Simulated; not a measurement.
Computed with an electronic-structure code on PBE0-D4/def2-TZVP structures; ΔE is electronic, products minus reactants. CCSD(T)/CBS adds triple-zeta CCSD(T) − MP2 to the extrapolated MP2 energy (def2 sets, frozen cores). For Ge outer-core shells are correlated without core-valence functions, which leaves a few kJ/mol of doubt a bond. Scalar relativity is left out up to krypton. Each species was taken in one conformer, which may not be the lowest.

Reaction (cleavage of the Si–Si bond): `F[SiH]([SiH3])[GeH3]` + `CB(O)F` → `CB(F)O[SiH3]` + `F[SiH2][GeH3]`

```
         level  ΔE (kJ/mol)
MP2/def2-TZVPP        -92.1
CCSD/CBS(def2)        -89.2
```

Task: What does CCSD(T)/CBS give? (An estimate is asked.)

Result: Computed: -85.3 kJ/mol. The listed levels differ from it by -6.8, -3.9 kJ/mol.

Largest T1 diagnostic among the species: 0.013.

At CCSD(T), def2-SVP lies +9.2 kJ/mol from the extrapolated value and def2-TZVPP +0.1 kJ/mol. From BLYP to BHLYP (50 % exact exchange), in def2-TZVPP and without D4, ΔE moves by −17.7 kJ/mol.

CCSD(T)/CBS has its own doubt, a few kJ/mol and more with outer-core shells, so smaller differences from it don't rank the levels.

Wall-clock times of runs on species here (8 to 11 atoms): PBE0-D4/def2-TZVPP single point (4 runs), 2.1 to 4.6 s each; PBE0-D4/def2-TZVP vibrational analysis (4 runs), 70 s to 3.2 min each. They ran on 2 to 4 threads of Arm Neoverse V1 (where recorded). Some hosts were shared, so the times are rough. The program was a development build.
